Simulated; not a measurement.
Two structures of C₂H₈MgO, singlet, reached by relaxing down either side of one saddle point (PBE0-D4/def2-TZVP). Energies are electronic, without zero-point energy. Basis: def2-TZVPP and def2-QZVPP; cores frozen in the correlated methods. The outer core shell of Li, Na, Mg and K is correlated. The def2 sets are not built for correlating such inner shells, so the correlated values are less sure here. Extrapolation: Hartree–Fock as exp(−7.88 √X), correlation as X^−2.97. First:

```
12
angstrom
Mg 0.0688 -0.2390 0.1640
C 0.9988 0.6222 1.8475
C -0.6181 -1.7863 -1.0911
H -0.3254 2.3836 -0.6959
O -0.5011 1.4719 -0.9414
H 2.0117 0.9811 1.6250
H 0.4476 1.4832 2.2470
H 1.1017 -0.0862 2.6774
H -0.1776 -1.7406 -2.0956
H -1.7066 -1.7635 -1.2307
H -0.3814 -2.7821 -0.6998
H -0.9185 1.4559 -1.8063
```

Second:

```json
{"atom": "Mg1", "x (Å)": "-0.4687", "y (Å)": "0.2120", "z (Å)": "-0.9816"}
{"atom": "C2", "x (Å)": "0.7330", "y (Å)": "0.7626", "z (Å)": "1.5126"}
{"atom": "C3", "x (Å)": "-0.4413", "y (Å)": "-1.8620", "z (Å)": "-0.8833"}
{"atom": "H4", "x (Å)": "0.4251", "y (Å)": "1.5864", "z (Å)": "0.8594"}
{"atom": "O5", "x (Å)": "-0.5981", "y (Å)": "1.9767", "z (Å)": "-1.2858"}
{"atom": "H6", "x (Å)": "1.4962", "y (Å)": "0.1426", "z (Å)": "1.0378"}
{"atom": "H7", "x (Å)": "1.1572", "y (Å)": "1.1988", "z (Å)": "2.4164"}
{"atom": "H8", "x (Å)": "-0.1177", "y (Å)": "0.1401", "z (Å)": "1.7975"}
{"atom": "H9", "x (Å)": "-0.8602", "y (Å)": "-2.3272", "z (Å)": "-1.7809"}
{"atom": "H10", "x (Å)": "-1.0192", "y (Å)": "-2.2316", "z (Å)": "-0.0297"}
{"atom": "H11", "x (Å)": "0.5779", "y (Å)": "-2.2454", "z (Å)": "-0.7677"}
{"atom": "H12", "x (Å)": "-0.8842", "y (Å)": "2.6472", "z (Å)": "-1.8946"}
```

Problem. Which bonds change from the first to the second?

Solution. C₂H₆Mg ([CH3][Mg][CH3]) + H₂O → CH₄MgO ([CH3][Mg][OH]) + CH₄; bonds formed: C2–H4; dative contacts that become bonds: Mg1–O5; bonds broken: Mg1–C2, H4–O5.

Problem. Give the saddle point's structure and its height above each. (An estimate is asked for; the value comes from the calculation.)

Solution. Computed: 36.5 kJ/mol above the first and 128.4 kJ/mol above the second (CCSD(T) at an estimated basis limit (MP2 extrapolated from triple and quadruple zeta, plus CCSD(T) − MP2 in triple zeta)).
Mg1  (-0.238, -0.132, -0.336)
C2  (0.740, 0.899, 1.389)
C3  (-0.564, -2.063, -1.039)
H4  (0.057, 1.660, 0.225)
O5  (-0.574, 1.765, -0.718)
H6  (1.732, 0.437, 1.302)
H7  (0.924, 1.895, 1.809)
H8  (0.202, 0.358, 2.179)
H9  (-0.755, -2.082, -2.117)
H10  (-1.429, -2.530, -0.556)
H11  (0.293, -2.718, -0.852)
H12  (-0.388, 2.512, -1.287)
(Å)

No T1 diagnostic of these runs exceeds 0.011.

Labels in which every atom is bracketed show which atoms are joined, not bond orders.

For scale, one of the runs: CCSD(T)/def2-TZVPP, 237 basis functions, launched by `dft run in.yaml --threads 4 --pin off --events-out ev --progress --plain --max-ram 9574MiB`. Time: 74 s of wall clock on 4 CPU threads of an Intel Xeon Platinum 8375C; the host was shared. Peak host memory: 4.9 GiB.
